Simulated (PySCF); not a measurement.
## A survey of ²⁹Si NMR shifts

- geometry from GFN2-xTB
- shielding tensors at PBE0/pcSseg-1 (GIAO)
- code: PySCF 2.14
- one computed conformer, averaged over atoms made equivalent by symmetry, fast rotation or ring inversion, no solvent, non-relativistic Hamiltonian

Shieldings were converted by a linear fit to measured shifts: ²⁹Si: δ = 279.94 − 0.822σ (rms 8.9 ppm, 72 shifts, 25.8 ppm with the 6 outliers that the fit left out vs TMS, solution or neat liquid). A few per cent of atoms miss by over 2 rms, more outside the fitted compound classes.

Task: Give the ²⁹Si shifts of `CC#C[Si@H](P)CN[SiH3]`, `C=C/C=C\N([SiH3])[SiH2]P`, `C[C@@H]1[C@@H]2C[C@@]1(C)[SiH2][SiH2]2`, `F[C@H]([SiH2]CCl)[SiH2]C(Cl)(Cl)Cl`, `FC(F)O[C@@H]1O[Si@@H](F)O[SiH2]1`, `ClC[C@H](C(Cl)Cl)[Si](Cl)(Cl)Cl`, `CC#CC[SiH2]N[SiH2]P`.

Result: 
```csv
compound,environment,δ (ppm)
[CH3:1][C:2]#[C:3][Si@H:4]([PH2:5])[CH2:6][NH:7][SiH3:8],"Si4: silicon bonded to 2 C, P, H",-43.3
[CH3:1][C:2]#[C:3][Si@H:4]([PH2:5])[CH2:6][NH:7][SiH3:8],"Si8: silicon bonded to N, 3 H",-51.5
[CH2:1]=[CH:2]/[CH:3]=[CH:4]\[N:5]([SiH3:6])[SiH2:7][PH2:8],"Si7: silicon bonded to N, P, 2 H",-24.6
[CH2:1]=[CH:2]/[CH:3]=[CH:4]\[N:5]([SiH3:6])[SiH2:7][PH2:8],"Si6: silicon bonded to N, 3 H",-47.8
[CH3:1][C@@H:2]1[C@@H:3]2[CH2:4][C@@:5]1([CH3:6])[SiH2:7][SiH2:8]2,"Si7: silicon bonded to C, Si, 2 H, in a 5-membered ring",-55.8
[CH3:1][C@@H:2]1[C@@H:3]2[CH2:4][C@@:5]1([CH3:6])[SiH2:7][SiH2:8]2,"Si8: silicon bonded to C, Si, 2 H, in a 5-membered ring",-60.8
[F:1][C@H:2]([SiH2:3][CH2:4][Cl:5])[SiH2:6][C:7]([Cl:8])([Cl:9])[Cl:10],"Si6: silicon bonded to 2 C, 2 H",-19.0
[F:1][C@H:2]([SiH2:3][CH2:4][Cl:5])[SiH2:6][C:7]([Cl:8])([Cl:9])[Cl:10],"Si3: silicon bonded to 2 C, 2 H",-41.2
[F:1][CH:2]([F:3])[O:4][C@@H:5]1[O:6][Si@@H:7]([F:8])[O:9][SiH2:10]1,"Si10: silicon bonded to C, O, 2 H, in a 5-membered ring",-19.2
[F:1][CH:2]([F:3])[O:4][C@@H:5]1[O:6][Si@@H:7]([F:8])[O:9][SiH2:10]1,"Si7: silicon bonded to F, 2 O, H, in a 5-membered ring",-40.4
ClC[C@H](C(Cl)Cl)[Si](Cl)(Cl)Cl,"silicon bonded to C, 3 Cl",11.0
[CH3:1][C:2]#[C:3][CH2:4][SiH2:5][NH:6][SiH2:7][PH2:8],"Si5: silicon bonded to C, N, 2 H",-35.7
[CH3:1][C:2]#[C:3][CH2:4][SiH2:5][NH:6][SiH2:7][PH2:8],"Si7: silicon bonded to N, P, 2 H",-36.6
```

Task: Match the shifts 12.5, 3.0, -18.1, -54.6 ppm to `Cl[SiH]1CCCC1`, `C=C(Cl)[C@@H](C)[SiH3]`, `C=C[Si@@H](F)C(C)(C)CS`, `CC[C@@H](CN)[Si@H](N)NC`.

Result: 12.5: Cl[SiH]1CCCC1 (silicon bonded to 2 C, Cl, H, in a 5-membered ring); 3.0: C=C[Si@@H](F)C(C)(C)CS (silicon bonded to 2 C, F, H); -18.1: CC[C@@H](CN)[Si@H](N)NC (silicon bonded to C, 2 N, H); -54.6: C=C(Cl)[C@@H](C)[SiH3] (silicon bonded to C, 3 H).

Cost: 11 timed runs behind this (PBE0/pcSseg-1 NMR shielding; inputs of 14 to 26 atoms) needed 38 s to 2.1 min of wall time each (median 88 s), on one thread of Arm Neoverse N1 or Arm Neoverse V1. The hosts were shared, so the times are rough.
